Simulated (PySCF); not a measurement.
**Quadrupole couplings in `B[c-]12->[Hf+]345([Cl])([Cl])([Cl])<-[cH]([cH]->3[cH]->41)[cH]->52`, C5H6BCl3Hf**

Geometry (Å), atoms numbered from 1 in this order:
```xyz
16

Hf   -0.095    0.344   -1.464
C     0.310   -0.671    0.752
B     1.035   -2.028    0.763
C    -1.108   -0.449    0.675
C    -1.352    0.932    0.652
C    -0.094    1.605    0.730
C     0.914    0.631    0.802
H     2.240   -2.062    0.815
H     0.393   -3.049    0.734
H    -1.859   -1.236    0.615
H    -2.325    1.418    0.571
H     0.047    2.686    0.720
H     1.986    0.819    0.859
Cl    2.119    0.338   -2.251
Cl   -1.129    2.211   -2.450
Cl   -1.116   -1.524   -2.457
```

[PySCF integrals, density fitting: field gradients with picture change; PBE0/pcSseg-1 (x2c-TZVPall-2c with s functions decontracted on Hf, pcSseg-1 with s functions decontracted on Cl), spin–orbit X2C-1e with SNSO screening, gas phase, Gaussian nuclear model, structure from PBE0-D3(BJ)/def2-SVP]

Quadrupole moments (barn): 177Hf 3.37, 35Cl -0.08165, 11B 0.04059. Density functionals give field gradients at transition metals only roughly, most of all for d10 centres.

**Question.** Give Vzz, the asymmetry η and eQq/h.

**Answer.** 
```
nucleus           atoms  Vzz (au)     η  eQq/h (MHz)
  177Hf             Hf1     1.400  0.15       1108.5
   35Cl  Cl14/Cl15/Cl16     0.739  0.44       -14.17
    11B              B3     0.589  0.06         5.62
```

**Question.** Where would the pure NQR of 35Cl at Cl14/Cl15/Cl16 lie?

**Answer.** I = 3/2: ν = ½|eQq/h|(1 + η²/3)^½ = 7 MHz, an estimate for the free molecule; solids mostly lie some per cent lower.

**Question.** What do the heavy atoms' gradients become without picture change?

**Answer.** 
```
atoms  with picture change  without
  Hf1                1.400    1.466
```

Vzz in au. Without picture change the untransformed operator acts on decoupled orbitals, whose amplitude near the nucleus is too large.

The PySCF run behind this (16 atoms in its input) needed 24 min of wall time on one thread of Arm Neoverse V1, with a peak memory of 3 GiB. The host was shared with other jobs, which can slow a run.
